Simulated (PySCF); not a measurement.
**`OCc1ccco1`: 4 charge schemes on one density**

C5H6O2.
Structure used (GFN2-xTB), in Å, numbered top down from 1:
```xyz
13
C5H6O2 angstrom
O     -2.4077    0.0574   -0.8714
C     -1.6952   -0.3377    0.2800
C     -0.2217   -0.1148    0.1516
C      0.8347   -0.9747    0.1072
C      1.9939   -0.1728   -0.0382
C      1.5555    1.1123   -0.0780
O      0.2174    1.1609    0.0371
H     -2.1917    0.9781   -1.0606
H     -2.0720    0.2034    1.1626
H     -1.8908   -1.4035    0.4083
H      0.7954   -2.0423    0.1720
H      3.0071   -0.5119   -0.1052
H      2.0708    2.0461   -0.1831
```

Density: PBE0/pcSseg-1 (PySCF); schemes: Mulliken, IAO, Hirshfeld and ESP-fitted. Isolated species at its GFN2-xTB geometry (one conformer only).

Question: Tabulate the Mulliken, IAO, Hirshfeld and ESP-fitted charges.

Answer: In e:

```json
{"atom": "O1", "environment": "alcohol oxygen", "Mulliken": "-0.451", "IAO": "-0.546", "Hirshfeld": "-0.237", "ESP-fitted": "-0.546"}
{"atom": "C2", "environment": "carbinol carbon (C–OH)", "Mulliken": "+0.188", "IAO": "-0.061", "Hirshfeld": "-0.003", "ESP-fitted": "-0.033"}
{"atom": "C3", "environment": "substituted aromatic carbon", "Mulliken": "+0.065", "IAO": "+0.138", "Hirshfeld": "+0.050", "ESP-fitted": "+0.124"}
{"atom": "C4", "environment": "aromatic CH carbon", "Mulliken": "-0.155", "IAO": "-0.224", "Hirshfeld": "-0.090", "ESP-fitted": "-0.264"}
{"atom": "C5", "environment": "aromatic CH carbon", "Mulliken": "-0.151", "IAO": "-0.221", "Hirshfeld": "-0.090", "ESP-fitted": "-0.190"}
{"atom": "C6", "environment": "aromatic CH next to a ring oxygen", "Mulliken": "+0.157", "IAO": "+0.002", "Hirshfeld": "+0.003", "ESP-fitted": "-0.136"}
{"atom": "O7", "environment": "furan-type oxygen", "Mulliken": "-0.390", "IAO": "-0.243", "Hirshfeld": "-0.065", "ESP-fitted": "-0.106"}
{"atom": "H8", "environment": "hydroxyl hydrogen", "Mulliken": "+0.230", "IAO": "+0.351", "Hirshfeld": "+0.159", "ESP-fitted": "+0.392"}
{"atom": "H9", "environment": "methylene hydrogen", "Mulliken": "+0.116", "IAO": "+0.133", "Hirshfeld": "+0.037", "ESP-fitted": "+0.073"}
{"atom": "H10", "environment": "methylene hydrogen", "Mulliken": "+0.125", "IAO": "+0.165", "Hirshfeld": "+0.058", "ESP-fitted": "+0.146"}
{"atom": "H11", "environment": "aromatic hydrogen", "Mulliken": "+0.077", "IAO": "+0.166", "Hirshfeld": "+0.057", "ESP-fitted": "+0.182"}
{"atom": "H12", "environment": "aromatic hydrogen", "Mulliken": "+0.092", "IAO": "+0.168", "Hirshfeld": "+0.058", "ESP-fitted": "+0.174"}
{"atom": "H13", "environment": "aromatic hydrogen", "Mulliken": "+0.097", "IAO": "+0.172", "Hirshfeld": "+0.063", "ESP-fitted": "+0.185"}
```

Mean size of the charges over all atoms: IAO 0.199 e, ESP-fitted 0.196 e, Mulliken 0.176 e, Hirshfeld 0.075 e. Each set sums to the total charge, 0, to within 0.001 e. The IAO scheme projects the occupied orbitals on a minimal set of polarised atomic orbitals and counts the electrons in each atom's part of it. The ESP scheme fits charges at the nuclei, held to the total charge, to the electrostatic potential on points at 1.4 to 2.0 times the van der Waals radii.

Lowest charge. All schemes agree: Mulliken O1 (-0.451); IAO O1 (-0.546); Hirshfeld O1 (-0.237); ESP-fitted O1 (-0.546).

Highest charge. All schemes agree: Mulliken H8 (+0.230); IAO H8 (+0.351); Hirshfeld H8 (+0.159); ESP-fitted H8 (+0.392).

Question: How closely do the schemes follow one another over all atoms?

Answer: Correlation coefficient and root-mean-square difference: IAO with Hirshfeld 0.99, 0.143 e; Hirshfeld with ESP-fitted 0.98, 0.144 e; IAO with ESP-fitted 0.97, 0.060 e; Mulliken with IAO 0.88, 0.114 e; Mulliken with Hirshfeld 0.87, 0.135 e; Mulliken with ESP-fitted 0.78, 0.151 e.

Question: Sum the charges by element.

Answer: 
| element | atoms | Mulliken | IAO | Hirshfeld | ESP-fitted |
| --- | --- | --- | --- | --- | --- |
| O | 2 | -0.841 | -0.788 | -0.302 | -0.652 |
| C | 5 | +0.104 | -0.367 | -0.130 | -0.499 |
| H | 6 | +0.737 | +1.155 | +0.432 | +1.151 |

Question: How many electrons does the Hirshfeld scheme count on C6?

Answer: Z − q = 6 − (+0.003) = 5.997.

The PBE0/pcSseg-1 NMR shielding run behind this (13 atoms in its input) took 14 s of wall time on one thread (processor not recorded).
